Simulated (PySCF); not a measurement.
## Frontier orbitals and the lowest excitations

Compound: W(N2)(CO)5, C5N2O5W (singlet state).
Structure used (PBE0-D3(BJ)/def2-SVP), in Å, numbered top down from 1:
```
atom  x, y, z in Å
W1     0.006   -0.005    0.006
N2    -0.018   -0.017    2.153
N3    -0.034   -0.021    3.261
C4     0.023    0.008   -2.013
O5     0.029    0.017   -3.159
C6     2.076    0.002    0.006
O7     3.219    0.007   -0.019
C8    -2.063   -0.009   -0.031
O9    -3.205   -0.010   -0.075
C10    0.001    2.064    0.000
O11   -0.005    3.206   -0.027
C12    0.004   -2.076   -0.021
O13   -0.001   -3.218   -0.059
```

The calculation used TDDFT CAM-B3LYP/def2-SVPD, vertical, gas phase, core orbitals frozen in the response, def2 core potentials past Kr (PySCF 2.14.0, density-fitted response routines). Spin–orbit coupling is left out.

Kohn–Sham orbitals with the atoms that hold most of them (Löwdin shares over 4%, at most four atoms; ? is withheld):

| orbital | ε (eV) | atoms |
| --- | --- | --- |
| LUMO+2 | -0.95 | N3 20%, N2 17%, C4 8%, C6 7% |
| LUMO+1 | -0.95 | N3 19%, N2 17%, C4 8%, C12 8% |
| LUMO | -1.27 | ? |
| HOMO | -7.99 | W1 49%, C4 8%, O5 7%, N2 6% |
| HOMO-1 | -7.99 | W1 49%, C4 8%, O5 7%, N2 6% |
| HOMO-2 | -8.18 | W1 49%, C6 7%, C12 7%, C10 7% |
| HOMO-3 | -13.43 | W1 15%, C6 14%, C8 14%, C10 13% |

(1) Which atoms hold the LUMO, and with what shares?

## Answers

(1) C12 (bonded to O and W) 12%; C6 (bonded to O and W) 12%; C10 (bonded to O and W) 12%; C8 (bonded to O and W) 12%.

Within 0.005 eV of a neighbour in this list lie HOMO-1/HOMO and LUMO+1/LUMO+2 (point group found: C4v); within a degenerate set the shares of single atoms can hang on how the components are chosen.

Question: How does S1 compare with the orbital gap of 6.72 eV?

Answer: S1 is at 3.33 eV (f = 0.0000), 3.39 eV below the gap, made of HOMO-2→LUMO (90%). Its leading pair isn't HOMO and LUMO; the energies of that pair differ by 6.91 eV. 

For S1 the Löwdin share of tungsten is 49% in HOMO-2 and at most 12% in LUMO.

Next come S2 at 3.43 eV (f 0.0096), HOMO-1/HOMO→LUMO (≥78%), HOMO-2→LUMO+1/LUMO+2 (≥16%); S3 at 3.44 eV (f 0.0093), HOMO-1/HOMO→LUMO (≥77%), HOMO-2→LUMO+1/LUMO+2 (≥17%); S4 at 3.51 eV (f 0.0000), HOMO-1/HOMO→LUMO+1/LUMO+2 (≥95%); S5 at 3.65 eV (f 0.0000), HOMO-1/HOMO→LUMO+1/LUMO+2 (≥86%), HOMO-2→LUMO (9%).

Orbitals of the list HOMO-3 to LUMO+2 that lie within 0.01 eV of each other are written together with a slash and their weights summed (≥ marks a lower bound); for degenerate orbitals outside that list single weights are arbitrary.

Löwdin shares depend on the basis, the more so with diffuse functions.

Cost: the TDDFT CAM-B3LYP/def2-SVPD run behind this (13 atoms in its input) needed 6.6 min of wall time on one thread of Arm Neoverse V2, with a peak memory of 1.8 GiB. The host was shared with other jobs, which can slow a run.
